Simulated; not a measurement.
Born–Oppenheimer molecular dynamics of AlH7O2Si2 (12 atoms, charge 0, multiplicity 1). It starts at the highest image of a converged band. Of that band: Neighbouring images differ by up to 2.4 eV, so the band resolves the path poorly. A vibrational analysis at the climbing image gives one clearly imaginary mode, 1490i cm⁻¹: a first-order saddle point.

The calculation used an electronic-structure code, RKS PBE0-D4/6-31G*.

```yaml
ensemble: NVE (velocity Verlet)
time_step: 0.5 fs
steps_asked: 200
starting_velocities_drawn_for: 100 K
seed: 2129
```

Frames 1 fs apart, positions in Å, forces in eV/Å.

Velocities at 0.0 fs (Å/ps):

```
Al 2.64 0.73 -0.47
O 0.37 1.05 0.58
Si -0.91 -0.78 -0.97
H 0.30 5.03 -17.79
H -0.38 -8.06 8.06
H -6.34 16.41 -6.65
H -10.82 -3.09 -2.05
O -4.02 -3.36 0.52
Si 0.50 1.48 1.57
H 0.66 -0.36 8.41
H -3.02 -11.53 -1.29
H 18.10 -0.60 -9.99
```

```xyz
12
Properties=species:S:1:pos:R:3:forces:R:3 time_fs=0.0 energy_less_start_eV=0.000 T=100
Al 0.086 -0.359 -0.427 0.00 0.02 0.01
O 0.454 -0.137 1.372 -0.01 -0.03 0.00
Si 0.371 -0.403 3.040 0.00 0.01 0.00
H 0.552 -1.848 3.345 0.00 0.00 0.00
H 1.455 0.374 3.693 0.00 0.00 0.00
H -0.952 0.048 3.546 0.00 0.00 0.00
H 1.502 -0.184 0.553 0.00 0.01 -0.01
O -1.559 -0.630 -0.784 0.01 -0.02 -0.01
Si -3.026 -1.089 -1.357 0.00 0.00 0.01
H -3.597 -2.179 -0.515 0.00 0.00 0.00
H -3.974 0.061 -1.342 0.00 0.00 0.00
H -2.922 -1.595 -2.757 0.00 0.01 0.00
12
Properties=species:S:1:pos:R:3:forces:R:3 time_fs=1.0 energy_less_start_eV=0.007 T=95
Al 0.089 -0.359 -0.428 -0.25 -0.02 -0.09
O 0.454 -0.136 1.373 -0.01 0.00 -0.05
Si 0.370 -0.404 3.039 -0.12 0.21 0.03
H 0.552 -1.843 3.327 -0.01 -0.15 0.06
H 1.455 0.366 3.701 0.00 0.00 -0.01
H -0.958 0.065 3.539 0.13 -0.08 -0.03
H 1.492 -0.187 0.551 0.10 0.02 0.06
O -1.563 -0.633 -0.783 0.31 0.09 0.11
Si -3.026 -1.088 -1.356 -0.03 -0.31 -0.19
H -3.596 -2.179 -0.506 0.02 0.05 -0.07
H -3.977 0.050 -1.343 -0.08 0.12 -0.01
H -2.904 -1.596 -2.766 -0.06 0.07 0.20
12
Properties=species:S:1:pos:R:3:forces:R:3 time_fs=2.0 energy_less_start_eV=0.023 T=82
Al 0.091 -0.358 -0.428 -0.48 -0.06 -0.19
O 0.454 -0.135 1.373 0.00 0.03 -0.11
Si 0.369 -0.405 3.038 -0.22 0.38 0.06
H 0.553 -1.840 3.310 -0.02 -0.28 0.12
H 1.454 0.358 3.709 -0.01 0.00 -0.03
H -0.963 0.080 3.532 0.23 -0.15 -0.05
H 1.482 -0.190 0.549 0.19 0.02 0.13
O -1.567 -0.637 -0.783 0.60 0.20 0.22
Si -3.026 -1.086 -1.355 -0.06 -0.57 -0.36
H -3.595 -2.179 -0.499 0.03 0.09 -0.14
H -3.981 0.040 -1.345 -0.14 0.22 -0.02
H -2.886 -1.595 -2.774 -0.12 0.11 0.36
12
Properties=species:S:1:pos:R:3:forces:R:3 time_fs=3.0 energy_less_start_eV=0.043 T=67
Al 0.094 -0.357 -0.429 -0.68 -0.09 -0.27
O 0.455 -0.134 1.374 0.01 0.06 -0.16
Si 0.368 -0.405 3.037 -0.27 0.48 0.08
H 0.553 -1.839 3.294 -0.04 -0.35 0.16
H 1.454 0.350 3.717 -0.01 0.01 -0.04
H -0.966 0.094 3.525 0.29 -0.21 -0.06
H 1.474 -0.193 0.549 0.26 0.03 0.20
O -1.570 -0.640 -0.782 0.86 0.30 0.32
Si -3.025 -1.085 -1.353 -0.12 -0.75 -0.48
H -3.594 -2.178 -0.492 0.04 0.11 -0.18
H -3.986 0.032 -1.346 -0.17 0.29 -0.02
H -2.870 -1.594 -2.779 -0.18 0.13 0.46
12
Properties=species:S:1:pos:R:3:forces:R:3 time_fs=4.0 energy_less_start_eV=0.058 T=55
Al 0.096 -0.357 -0.430 -0.84 -0.11 -0.35
O 0.455 -0.132 1.374 0.03 0.09 -0.22
Si 0.367 -0.406 3.036 -0.27 0.49 0.10
H 0.552 -1.841 3.280 -0.07 -0.35 0.19
H 1.453 0.342 3.724 -0.01 0.01 -0.05
H -0.966 0.106 3.517 0.31 -0.24 -0.05
H 1.469 -0.195 0.551 0.30 0.04 0.26
O -1.573 -0.643 -0.781 1.09 0.39 0.41
Si -3.025 -1.084 -1.352 -0.19 -0.83 -0.55
H -3.593 -2.176 -0.488 0.03 0.10 -0.20
H -3.993 0.026 -1.348 -0.17 0.30 -0.03
H -2.856 -1.592 -2.779 -0.22 0.13 0.49
12
Properties=species:S:1:pos:R:3:forces:R:3 time_fs=5.0 energy_less_start_eV=0.066 T=49
Al 0.098 -0.356 -0.430 -0.94 -0.13 -0.41
O 0.455 -0.131 1.375 0.08 0.11 -0.28
Si 0.366 -0.406 3.035 -0.21 0.40 0.11
H 0.551 -1.847 3.267 -0.09 -0.28 0.20
H 1.452 0.334 3.731 -0.01 0.01 -0.06
H -0.963 0.116 3.508 0.27 -0.25 -0.02
H 1.466 -0.197 0.555 0.30 0.04 0.31
O -1.575 -0.646 -0.780 1.26 0.46 0.49
Si -3.024 -1.083 -1.351 -0.29 -0.80 -0.56
H -3.591 -2.173 -0.485 0.01 0.08 -0.20
H -4.001 0.024 -1.350 -0.12 0.26 -0.03
H -2.843 -1.588 -2.774 -0.25 0.11 0.44
12
Properties=species:S:1:pos:R:3:forces:R:3 time_fs=6.0 energy_less_start_eV=0.067 T=48
Al 0.099 -0.355 -0.431 -1.00 -0.15 -0.45
O 0.456 -0.130 1.375 0.15 0.14 -0.33
Si 0.364 -0.406 3.035 -0.12 0.23 0.12
H 0.549 -1.855 3.256 -0.12 -0.15 0.20
H 1.452 0.327 3.737 0.00 0.01 -0.07
H -0.958 0.123 3.499 0.18 -0.24 0.02
H 1.466 -0.199 0.562 0.25 0.04 0.36
O -1.577 -0.648 -0.779 1.38 0.51 0.55
Si -3.024 -1.083 -1.350 -0.39 -0.68 -0.50
H -3.589 -2.169 -0.484 -0.02 0.03 -0.18
H -4.011 0.024 -1.353 -0.03 0.19 -0.03
H -2.833 -1.583 -2.765 -0.26 0.06 0.32
12
Properties=species:S:1:pos:R:3:forces:R:3 time_fs=7.0 energy_less_start_eV=0.065 T=50
Al 0.100 -0.355 -0.432 -1.01 -0.15 -0.50
O 0.456 -0.129 1.375 0.24 0.16 -0.39
Si 0.363 -0.406 3.034 0.02 0.02 0.12
H 0.546 -1.865 3.248 -0.15 0.00 0.19
H 1.451 0.319 3.743 0.01 0.02 -0.08
H -0.950 0.129 3.491 0.05 -0.21 0.07
H 1.469 -0.200 0.573 0.15 0.05 0.41
O -1.578 -0.650 -0.777 1.43 0.55 0.59
Si -3.024 -1.083 -1.349 -0.48 -0.49 -0.39
H -3.587 -2.165 -0.485 -0.05 -0.03 -0.14
H -4.020 0.025 -1.355 0.07 0.09 -0.02
H -2.826 -1.578 -2.753 -0.26 0.00 0.14
12
Properties=species:S:1:pos:R:3:forces:R:3 time_fs=8.0 energy_less_start_eV=0.063 T=51
Al 0.101 -0.354 -0.434 -0.97 -0.16 -0.54
O 0.457 -0.127 1.374 0.36 0.17 -0.45
Si 0.362 -0.406 3.033 0.16 -0.21 0.13
H 0.541 -1.875 3.240 -0.17 0.15 0.18
H 1.450 0.311 3.748 0.02 0.02 -0.08
H -0.943 0.132 3.483 -0.09 -0.16 0.12
H 1.473 -0.201 0.587 0.02 0.05 0.48
O -1.577 -0.652 -0.775 1.41 0.57 0.61
Si -3.024 -1.083 -1.349 -0.55 -0.27 -0.24
H -3.586 -2.162 -0.487 -0.09 -0.09 -0.09
H -4.029 0.028 -1.358 0.17 -0.01 -0.02
H -2.821 -1.573 -2.740 -0.25 -0.08 -0.08
12
Properties=species:S:1:pos:R:3:forces:R:3 time_fs=9.0 energy_less_start_eV=0.060 T=54
Al 0.102 -0.354 -0.435 -0.91 -0.16 -0.61
O 0.458 -0.126 1.374 0.51 0.19 -0.51
Si 0.361 -0.406 3.032 0.28 -0.41 0.14
H 0.535 -1.883 3.235 -0.19 0.28 0.17
H 1.450 0.304 3.752 0.03 0.03 -0.09
H -0.936 0.133 3.476 -0.23 -0.10 0.16
H 1.477 -0.201 0.606 -0.15 0.06 0.56
O -1.576 -0.654 -0.772 1.31 0.56 0.60
Si -3.024 -1.083 -1.348 -0.57 -0.05 -0.08
H -3.585 -2.159 -0.490 -0.12 -0.15 -0.04
H -4.037 0.030 -1.361 0.25 -0.09 -0.01
H -2.818 -1.568 -2.728 -0.23 -0.16 -0.29
12
Properties=species:S:1:pos:R:3:forces:R:3 time_fs=10.0 energy_less_start_eV=0.050 T=62
Al 0.102 -0.354 -0.437 -0.82 -0.16 -0.72
O 0.459 -0.124 1.373 0.71 0.20 -0.56
Si 0.359 -0.407 3.032 0.36 -0.55 0.17
H 0.527 -1.889 3.232 -0.19 0.35 0.15
H 1.450 0.297 3.755 0.04 0.03 -0.09
H -0.932 0.134 3.471 -0.33 -0.06 0.19
H 1.480 -0.201 0.630 -0.33 0.07 0.67
O -1.575 -0.655 -0.769 1.14 0.53 0.58
Si -3.025 -1.083 -1.348 -0.54 0.11 0.07
H -3.586 -2.157 -0.494 -0.15 -0.19 0.00
H -4.042 0.032 -1.364 0.31 -0.14 0.00
H -2.818 -1.565 -2.719 -0.20 -0.21 -0.47
12
Properties=species:S:1:pos:R:3:forces:R:3 time_fs=11.0 energy_less_start_eV=0.022 T=83
Al 0.101 -0.353 -0.439 -0.72 -0.16 -0.89
O 0.461 -0.122 1.371 0.94 0.21 -0.62
Si 0.358 -0.407 3.031 0.38 -0.62 0.24
H 0.517 -1.892 3.229 -0.18 0.37 0.14
H 1.450 0.290 3.757 0.05 0.04 -0.10
H -0.930 0.134 3.468 -0.37 -0.03 0.18
H 1.480 -0.200 0.661 -0.54 0.09 0.83
O -1.572 -0.656 -0.766 0.91 0.48 0.54
Si -3.025 -1.083 -1.348 -0.45 0.20 0.17
H -3.588 -2.158 -0.497 -0.16 -0.20 0.03
H -4.045 0.032 -1.367 0.33 -0.15 0.01
H -2.819 -1.564 -2.713 -0.18 -0.24 -0.56
```

Of the whole run (100 fs, mean temperature of the second half 543 K): The conserved energy stayed within 0.57 meV per atom of its start (net change 0.13 meV per atom), so the integration is sound. The system heated up, since it started high on the potential surface and ran downhill. A run of 0.1 ps of so small a system gives no equilibrium averages. The orbitals stay closed-shell, which can raise the energy where a bond breaks towards radicals; this wasn't checked here.

Time of the run: 11 min on 2 threads of Arm Neoverse V1 (shared host), peak memory 0.22 GiB.
